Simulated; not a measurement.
Breaking the C2–H3 bond in CH4BeSe (SMILES [CH3][Be][SeH]) (multiplicity 1 held, fragments rigid). Energies count from the point at 1.094 Å.
Geometry at that point (charge 0, multiplicity 1):
```tsv
atom	x (Å)	y (Å)	z (Å)
Be	0.8409	-0.7609	-0.2140
C	2.0634	-1.8575	-0.5382
H	1.6877	-2.8828	-0.6105
H	2.8397	-1.8492	0.2329
H	2.5574	-1.6324	-1.4895
Se	-0.6419	0.6072	0.1344
H	-1.0024	-0.0909	1.3817
```

Restricted levels (R-, RO-) in cc, def2 and unpolarised 6-31G sets keep to the state of the molecule at rest. Active spaces are followed from a long bond inwards. Curves can end on different states.

Correlated levels freeze the cores. Filled d and f shells under p-block atoms count as core.

Codes used: unnamed code (Gaussian orbitals). Values without a source in brackets are computed.

R-PBE/cc-pVTZ gives 5.883 eV for the energy at R = 3.502 Å.

How do the other levels lie against it? Give each less PBE: R-r2SCAN/cc-pVTZ, R-wB97X-V/cc-pVTZ, R-MP2/cc-pVTZ, R-CCSD(T)/cc-pVTZ, SC-NEVPT2 on CASSCF(2,2)/cc-pVTZ, FIC-MRCISD+Q on CASSCF(2,2)/cc-pVTZ.

R-r2SCAN/cc-pVTZ 0.366; R-wB97X-V/cc-pVTZ 1.402; R-MP2/cc-pVTZ 0.672; R-CCSD(T)/cc-pVTZ -1.577; SC-NEVPT2 on CASSCF(2,2)/cc-pVTZ -1.133; FIC-MRCISD+Q on CASSCF(2,2)/cc-pVTZ -1.079 eV. 3 of 6 lie above PBE; the widest gap is to R-CCSD(T)/cc-pVTZ. At this length restricted CCSD(T) has broken down and falls below both multireference levels: its value is a failure of the method, not the bond's true energy.

Doubts at one or more of the structures used: a restricted determinant that unrestricted orbitals would lower (R-PBE/cc-pVTZ, R-r2SCAN/cc-pVTZ, R-wB97X-V/cc-pVTZ, R-MP2/cc-pVTZ, R-CCSD(T)/cc-pVTZ); other coupled-cluster roots lie near (R-CCSD(T)/cc-pVTZ); T1 above 0.05 (R-CCSD(T)/cc-pVTZ).

The program is an electronic-structure code.
